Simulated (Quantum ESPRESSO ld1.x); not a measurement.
Results of a calculation; reference values are marked as such.
Cf15+, configuration [Hg] 5f3. Level of theory: scalar-relativistic Kohn-Sham, revPBE, spin-unpolarised, spherical densities, point nucleus (ld1.x of Quantum ESPRESSO 7.5).

Normalised radial functions P(r) = r R(r), r in bohr:

```
   r/bohr * 4f (the largest magnitude, 1.82, reaches the edge; | marks zero)
 0.002598 *
 0.004067 *
 0.006314 *
 0.009883 *
  0.01534 *
  0.02383 *
  0.03729 |*
   0.0579 |    *
  0.09063 |               *
   0.1407 |                                   *
   0.2203 |                                                      *
    0.342 |                                                 *
    0.531 |                       *
   0.8311 |    *
     1.29 *
     2.02 *
    3.136 *
    4.909 *
```

4f: eigenvalue -799.88 eV, 0 radial nodes, <r> = 0.315 bohr, 90 % of the charge inside 0.483 bohr.

Cost: the run behind this needed 0.89 s of wall time on one thread of Intel Xeon at 2.6 GHz. The host was shared with other jobs.
